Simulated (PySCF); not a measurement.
Several orderings of computed values.

Each SMILES stands for a single optimised conformer of the isolated species, non-relativistic unless stated. Electronic properties by PySCF.

Question: Rank by static isotropic polarisability, lowest first (PBE0/def2-SVPD at PBE0-D3(BJ)/def2-SVP geometries).
A. `[CH3][Cu]<-[NH3]`
B. `[C-]#[N+]C=C`
C. `[CH2]1[GeH]([CH2]C=C1)[CH3]`
D. `[CH3][Ge]([CH3])([CH3])[C]#C`

Answer: B (43.4 au), A (56.5 au), C (87.2 au), D (89.1 au).

Question: Rank by HOMO–LUMO gap, lowest first (PBE0/def2-SVPD at PBE0-D3(BJ)/def2-SVP geometries).
A. `[CH3][GeH]1[CH2]C=C[CH2]1`
B. `C#[C][Ge]([CH3])([CH3])[CH3]`
C. `[CH3][Cu]<-[NH3]`
D. `[C-]#[N+]C=C`

Answer: C (4.77 eV), D (6.76 eV), A (7.50 eV), B (8.18 eV).

Question: Rank by smallest rotational constant, highest first (PBE0-D3(BJ)/def2-SVP).
A. `[C-]#[N+]C=C`
B. `[H]/N=C/C#C`
C. `[CH3][Cu]<-[NH3]`
D. `[H][Be][H]`
E. `C#[C][Ge]([CH3])([CH3])[CH3]`

Answer: D (139.824 GHz), A (4.868 GHz), B (4.407 GHz), C (3.775 GHz), E (1.807 GHz).

Question: Rank by lowest triplet excitation (Tamm–Dancoff), lowest first (TDA PBE0/def2-SVPD at PBE0-D3(BJ)/def2-SVP geometries).
A. `C#[C][Ge]([CH3])([CH3])[CH3]`
B. `[CH3][Cu]<-[NH3]`
C. `[C-]#[N+]C=C`
D. `[CH3][GeH]1[CH2]C=C[CH2]1`

Answer: B (3.37 eV), C (3.72 eV), D (4.25 eV), A (4.97 eV).

Question: By how much do the two ends of that ranking differ?

Answer: By 1.60 eV, between `C#[C][Ge]([CH3])([CH3])[CH3]` and `[CH3][Cu]<-[NH3]`.

Question: Rank by HOMO energy, highest first (PBE0/def2-SVPD at PBE0-D3(BJ)/def2-SVP geometries).
A. `[Ge]([CH3])([CH3])([CH3])[C]#C`
B. `[C-]#[N+]C=C`
C. `[CH3][GeH]1[CH2]C=C[CH2]1`
D. `[CH3][Cu]<-[NH3]`

Answer: D (-5.34 eV), C (-6.96 eV), A (-7.74 eV), B (-8.22 eV).

Wall times: PBE0-D3(BJ)/def2-SVP geometry optimisation (5 runs, 3 to 16 atoms), 0.7 to 61 s each; TDDFT PBE0/def2-SVPD (4 runs, 7 to 16 atoms), 9 s to 4 min each. They ran on one thread of various Arm Neoverse and Intel Xeon processors (where recorded). Each time covers all that its run computed. Some hosts were shared, so the times are rough.
